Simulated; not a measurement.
Input (B3LYP-D3(BJ)/def2-TZVP):

Input:
```yaml
crystal:
  periodic: [false, false, false]
  atoms:
    - {symbol: Hf, position_ang: [-0.28085957, -0.09239952, -0.35765552]}
    - {symbol: O, position_ang: [1.37916926, 0.25778622, -0.86447879]}
    - {symbol: O, position_ang: [-1.11310218, -0.24805756, 1.19742222]}
basis:
  gaussian:
    orbitals: def2-TZVP
hamiltonian:
  xc: b3lyp
  dispersion: d3bj
total_charge: -1
magnetization: {spin_polarized: true, initial_magnetization: 1}
relax: {f_tol: 0.002, max_steps: 150}
```

End of the output:

```
the calculation of the forces begins
reference -5405.36306510 eV, -198.6434287558 hartree; 15, 14 occupied and 87, 88 virtual orbitals, 675 factors
relax step   6: F+E_penalty+E_count = -5405.44790731 eV  Δ(F+E_penalty+E_count) = -9.162e-7 eV  max|allowed force component| = 3.944e-4 eV/Å  Δτ_max = 0.0003 Å  (26 SCF iters, accepted)
integrals: 0.03 GiB planned
675 factors; their error is unknown
mean field: 0.35 GiB planned
mean field evaluation 64: about -5242.9256 eV, gradient 1.9e2 eV
mean field -5405.36285158 eV, -198.6434209089 hartree, gradient 3.4e-5 eV, S^2 0.751943; 1 other end points of the search recorded, 0 dependent functions left out
the calculation of the forces begins
reference -5405.36306510 eV, -198.6434287558 hartree; 15, 14 occupied and 87, 88 virtual orbitals, 675 factors
Total energy: -5405.44812084 eV, -198.6465544964 hartree
Atom 0 at    -0.424051    -0.126049    -0.539000 Å, force     0.000313     0.000074     0.000394 eV/Å
Atom 1 at     1.357794     0.255741    -0.696893 Å, force    -0.000352    -0.000076    -0.000036 eV/Å
Atom 2 at    -0.948535    -0.212363     1.211181 Å, force     0.000039     0.000003    -0.000358 eV/Å
Dipole moment:    -0.629529    -0.147938    -0.797219 e Å
```
